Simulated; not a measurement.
Reactions of C2H6OSi, SMILES `C[SiH2]C=O`.

Calculated with an electronic-structure code (gas phase, PBE0-D4/def2-TZVP geometries, no zero-point term in ΔE). CCSD(T)/CBS adds triple-zeta CCSD(T) − MP2 to the extrapolated MP2 energy (def2 sets, frozen cores). This one scheme is used for every species. DFT in def2-TZVPP. def2 core potentials past Kr. For Br, Ga, Ge, Sn outer-core shells are correlated without core-valence functions, which leaves a few kJ/mol of doubt a bond. Scalar relativity is left out up to krypton. Each species was taken in one conformer, which may not be the lowest.

| reaction | MP2/CBS(def2) (kcal/mol) | ωB97X-V (kcal/mol) | CCSD(T)/CBS(def2) (kcal/mol) |
| --- | --- | --- | --- |
| `C[SiH2]C=O` + NH₃ → `NC=O` + `C[SiH3]` | -13.7 | -15.5 | -12.5 |
| `C[SiH2]C=O` → `CC(=O)[SiH3]` | 3.5 | 2.8 | 3.3 |
| `C[SiH2]C=O` + `[NH2][GaH2]` → `[NH2][GaH][SiH2]C=O` + CH₄ | -5.7 | -5.0 | -6.4 |
| `C[SiH2]C=O` + `F[SiH3]` → `O=C[SiH2]F` + `C[SiH3]` | 1.2 | 1.0 | 1.1 |
| `C[SiH2]C=O` + CH₃NH₂ → `CN[SiH2]C=O` + CH₄ | -14.2 | -13.3 | -13.4 |
| `C[SiH2]C=O` → `C=O` + `C[SiH]` | 56.1 | 55.2 | 52.4 |
| `C[SiH2]C=O` + `[NH2][GeH3]` → `C[SiH2][NH][GeH3]` + `C=O` | -19.5 | -17.3 | -18.2 |
| `C[SiH2]C=O` + HBr → `O=C[SiH2]Br` + CH₄ | -24.6 | -22.3 | -23.1 |
| `C[SiH2]C=O` + `[OH][GeH3]` → `C[SiH2][O][GeH3]` + `C=O` | -31.0 | -29.2 | -30.0 |
| `C[SiH2]C=O` + `[SnH4]` → `C[SiH2][SnH3]` + `C=O` | -11.9 | -8.7 | -10.9 |

Largest T1 diagnostic: 0.016, for `[NH2][GaH][SiH2]C=O`.

Wall times of runs on species here (2 to 13 atoms): PBE0-D4/def2-TZVPP single point (22 runs), 0.25 to 3.8 s each; PBE0-D4/def2-TZVP vibrational analysis (20 runs), 1.7 s to 2.9 min each. They ran on 2 to 4 threads of various AMD EPYC, Arm Neoverse and Intel Xeon processors (where recorded). Some hosts were shared, so the times are rough. The program was a development build.
